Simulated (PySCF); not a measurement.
GeH10SSi3.
Geometry (PBE0-D3(BJ)/def2-SVP, Å), atoms numbered from 1 in this order:
```xyz
15
GeH10SSi3 angstrom
Si     2.3003    1.0259    0.0312
S      1.4184    0.0406   -1.6637
Si     0.5081   -1.6513   -0.6708
Si    -1.0828   -0.8819    0.8719
Ge    -2.2077    0.9519   -0.1563
H      3.0740    2.1744   -0.5172
H      3.2052    0.0980    0.7732
H      1.2508    1.5227    0.9705
H      1.5543   -2.5248   -0.0543
H     -0.1796   -2.4031   -1.7622
H     -2.0515   -1.9790    1.1891
H     -0.4299   -0.4504    2.1472
H     -3.4673    1.3274    0.6477
H     -2.6311    0.5563   -1.5820
H     -1.2817    2.1768   -0.2312
```

Level: PBE0/pcSseg-1 and B3LYP/def2-SVPD in PySCF, non-relativistic, on one gas-phase PBE0-D3(BJ)/def2-SVP geometry that isn't relaxed in the solvent. The solvent is an IEF-PCM continuum (van der Waals radii × 1.2). Only the electrostatic response of the medium enters. Spin–orbit coupling is left out although an atom past zinc is present.

Gas phase at PBE0/pcSseg-1: HOMO -7.38 eV, LUMO -0.75 eV, dipole 1.39 D.

Q: What does the continuum do to the energy, the frontier levels and the dipole at PBE0/pcSseg-1 in chloroform and water?

A: 
| solvent | ε | E(solvent) − E(gas) (kcal/mol) | polarisation term (kcal/mol) | distortion of the solute (kcal/mol) | HOMO (eV) | LUMO (eV) | dipole (D) |
| --- | --- | --- | --- | --- | --- | --- | --- |
| chloroform | 4.711 | -1.12 | -1.27 | 0.15 | -7.34 | -0.62 | 1.84 |
| water | 78.36 | -1.63 | -2.00 | 0.37 | -7.35 | -0.59 | 2.10 |

Polarisation term: ½ Σ q·V over the induced surface charges. Distortion: the rise of the solute's own energy as its density leaves the gas-phase optimum. From chloroform to water the lowering changes by a factor 1.47, Onsager's factor (ε − 1)/(2ε + 1) by 1.38 and ε itself by 16.6.

Q: Which radius a makes the point-dipole formula ΔE = −[(ε − 1)/(2ε + 1)]·μ²/a³ give the value in water, with the gas-phase dipole?

A: μ = 0.548 au and |ΔE| = 0.00260 Eh give a = 2.03 Å; the farthest nucleus lies 3.80 Å from the centroid of the nuclei, so such a sphere wouldn't even hold the nuclei. The formula assumes a rigid point dipole at the centre of a sphere.

Q: Give the dipole vector in the frame of the coordinates (D, pointing from negative to positive charge), gas and water.

A: Gas (-0.04, -0.30, 1.36), solvent (-0.08, -0.54, 2.03). Its length changes by +51 % and its direction by 3°.

Q: Which Mulliken charges (PBE0/pcSseg-1) respond most in chloroform (means over atoms taken as equivalent)?

A: 
| atoms | environment | gas (e) | solvent (e) | change |
| --- | --- | --- | --- | --- |
| S2 | sulfur bonded to 2 Si | -0.495 | -0.534 | -0.039 |
| Si4 | SiH2 silicon | +0.106 | +0.118 | +0.012 |
| Si1 | SiH3 silicon | +0.423 | +0.430 | +0.007 |
| Ge5 | germanium bonded to Si and 3 H | -0.147 | -0.154 | -0.007 |
| Si3 | SiH2 silicon | +0.275 | +0.281 | +0.006 |
| H6/H7/H8 | Si–H hydrogen | -0.051 | -0.047 | +0.004 |
| H9/H10 | Si–H hydrogen | -0.017 | -0.013 | +0.004 |
| H11/H12 | Si–H hydrogen | -0.015 | -0.013 | +0.002 |

Q: How do the nuclear quadrupole coupling constants eQVzz/h respond in chloroform?

A: 
```tsv
nucleus	Q (barn)	gas (MHz)	solvent (MHz)	η gas	η solvent
33S at S2	-0.06781	27.85	27.09	0.53	0.54
73Ge at Ge5	-0.196	-9.16	-7.90	0.22	0.23
```

Gas phase at B3LYP/def2-SVPD: HOMO -7.09 eV, LUMO -0.92 eV, dipole 1.07 D.

Q: What does the continuum do to the energy, the frontier levels and the dipole at B3LYP/def2-SVPD in chloroform?

A: 
```json
{"solvent": "chloroform", "ε": "4.711", "E(solvent) − E(gas) (kcal/mol)": "-0.82", "polarisation term (kcal/mol)": "-0.94", "distortion of the solute (kcal/mol)": "0.12", "HOMO (eV)": "-7.03", "LUMO (eV)": "-0.81", "dipole (D)": "1.47"}
```

Q: How does the static polarisability (B3LYP/def2-SVPD, frozen core, with the continuum's full static response) change?

A: 
| medium | isotropic (au) | principal values (au) | ⟨r²⟩ of the electrons (bohr²) |
| --- | --- | --- | --- |
| gas | 142.5 | 127.9, 143.5, 155.9 | 2015.8 |
| chloroform | 184.8 | 169.6, 188.1, 196.7 | 2015.9 |

The isotropic value in chloroform is 1.30 times the gas-phase one; no cavity-field correction is applied. ⟨r²⟩ is taken about the centre of nuclear charge.

Hardware: one thread, Arm Neoverse N1 (aarch64), shared host. Cost: 51 s, 1.0 GiB resident at most. This is the whole shielding run at PBE0/pcSseg-1 in water, SCF included.
